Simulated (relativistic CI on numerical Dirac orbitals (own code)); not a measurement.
# Inner-shell lines of Rb³¹⁺

Calculated at this level of theory: Dirac-Coulomb-Breit CI, KLI orbitals optimised for each configuration, a model potential for QED, unscaled Slater integrals (own radial code, finite nucleus).

Configuration list: 1s²2s²2p², 1s2s²2p³, 1s2s²2p²3p, 1s2s2p³3p, 1s²2s2p³, 1s2s2p⁴. Levels of other configurations are missing.

The table holds the strongest lines. The upper levels have an inner-shell vacancy. Auger decay, open to those above the ionisation limit, is not computed, and radiative decays to configurations outside the model are missing too. Absolute energies can be off by a few tenths of a per cent, so close lines can change order. LS names give the leading component, which can be well under half, for lower levels too. Brackets number the levels in order of energy.

```tsv
E (eV)	Upper	Lower	A (s⁻¹)	gA (s⁻¹)
13544.4	1s2s2p⁴ ³D3 [33]	1s²2s2p³ ¹D°2 [14]	3.70e+14	2.59e+15
13561.3	1s2s²2p³ ³D°3 [19]	1s²2s²2p² ³P2 [4]	5.43e+14	3.80e+15
13568.4	1s2s2p⁴ ¹D2 [39]	1s²2s2p³ ¹P°1 [15]	5.15e+14	2.58e+15
13576.6	1s2s²2p³ ³D°1 [17]	1s²2s²2p² ¹D2 [3]	6.51e+14	1.95e+15
13585.2	1s2s²2p³ ¹D°2 [21]	1s²2s²2p² ³P2 [4]	4.74e+14	2.37e+15
13592.1	1s2s2p⁴ ³D2 [31]	1s²2s2p³ ³P°1 [11]	4.14e+14	2.07e+15
13595.1	1s2s2p⁴ ³D3 [33]	1s²2s2p³ ¹D°2 [12]	3.39e+14	2.37e+15
13598.3	1s2s2p⁴ ³P2 [30]	1s²2s2p³ ³D°3 [9]	9.88e+14	4.94e+15
13602.7	1s2s2p⁴ ¹D2 [39]	1s²2s2p³ ¹D°2 [14]	4.94e+14	2.47e+15
13605.7	1s2s2p⁴ ⁵P3 [24]	1s²2s2p³ ⁵S°2 [5]	7.71e+14	5.40e+15
13613.8	1s2s2p⁴ ³P2 [35]	1s²2s2p³ ³S°1 [13]	5.72e+14	2.86e+15
13616.3	1s2s2p⁴ ³P2 [30]	1s²2s2p³ ³D°2 [8]	1.01e+15	5.07e+15
13618.4	1s2s2p⁴ ³P1 [40]	1s²2s2p³ ¹P°1 [15]	8.23e+14	2.47e+15
13618.4	1s2s2p⁴ ³P1 [34]	1s²2s2p³ ³P°0 [10]	8.02e+14	2.41e+15
13623.5	1s2s²2p³ ³D°2 [18]	1s²2s²2p² ³P1 [2]	5.89e+14	2.94e+15
13626.0	1s2s²2p³ ³D°3 [19]	1s²2s²2p² ¹D2 [3]	4.80e+14	3.36e+15
13632.2	1s2s2p⁴ ³D3 [33]	1s²2s2p³ ³D°3 [9]	1.20e+15	8.40e+15
13632.2	1s2s2p⁴ ³D1 [29]	1s²2s2p³ ³D°1 [7]	2.27e+15	6.80e+15
13634.9	1s2s2p⁴ ³P1 [36]	1s²2s2p³ ¹D°2 [12]	1.62e+15	4.85e+15
13635.9	1s2s²2p³ ¹P°1 [27]	1s²2s²2p² ¹S0 [6]	8.68e+14	2.61e+15
13638.4	1s2s2p⁴ ³D2 [31]	1s²2s2p³ ³D°2 [8]	7.68e+14	3.84e+15
13638.8	1s2s2p⁴ ⁵P2 [26]	1s²2s2p³ ⁵S°2 [5]	1.22e+15	6.08e+15
13641.3	1s2s2p⁴ ³P1 [38]	1s²2s2p³ ³S°1 [13]	1.13e+15	3.40e+15
13642.5	1s2s²2p³ ³D°1 [17]	1s²2s²2p² ³P0 [1]	1.35e+15	4.04e+15
13646.5	1s2s²2p³ ³P°2 [25]	1s²2s²2p² ³P2 [4]	1.38e+15	6.89e+15
13647.8	1s2s²2p³ ³S°1 [20]	1s²2s²2p² ³P1 [2]	1.80e+15	5.41e+15
13648.5	1s2s2p⁴ ⁵P1 [28]	1s²2s2p³ ⁵S°2 [5]	1.01e+15	3.03e+15
13649.9	1s2s²2p³ ¹D°2 [21]	1s²2s²2p² ¹D2 [3]	1.78e+15	8.91e+15
13652.7	1s2s2p⁴ ³P1 [40]	1s²2s2p³ ¹D°2 [14]	1.77e+15	5.30e+15
13653.4	1s2s2p⁴ ¹D2 [39]	1s²2s2p³ ¹D°2 [12]	4.68e+14	2.34e+15
13657.4	1s2s²2p³ ³P°1 [23]	1s²2s²2p² ¹D2 [3]	1.07e+15	3.22e+15
13658.2	1s2s2p⁴ ³P1 [34]	1s²2s2p³ ³D°2 [8]	1.27e+15	3.80e+15
13661.0	1s2s2p⁴ ³P2 [35]	1s²2s2p³ ³D°3 [9]	1.11e+15	5.57e+15
13665.1	1s2s²2p³ ¹P°1 [27]	1s²2s²2p² ³P2 [4]	1.78e+15	5.34e+15
15831.6	1s2s²2p²3p ³P°2 [85]	1s²2s²2p² ³P2 [4]	4.37e+14	2.19e+15
```

Cost: the calculation behind this took 0.22 s of wall time on one thread (processor not recorded).
